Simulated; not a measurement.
Potential energy curve for BrLi, triplet (an excited spin state: the ground state is a singlet).

Level of theory: full CI/cc-pVDZ, cores with 3d frozen run with an electronic-structure code.

Relative to R = 4.42 Å, what are the energies at R = 2.28, 2.34, 2.42, 2.53 Å?

8.2 kcal/mol at 2.28 Å, 6.3 kcal/mol at 2.34 Å, 4.4 kcal/mol at 2.42 Å, 2.6 kcal/mol at 2.53 Å.
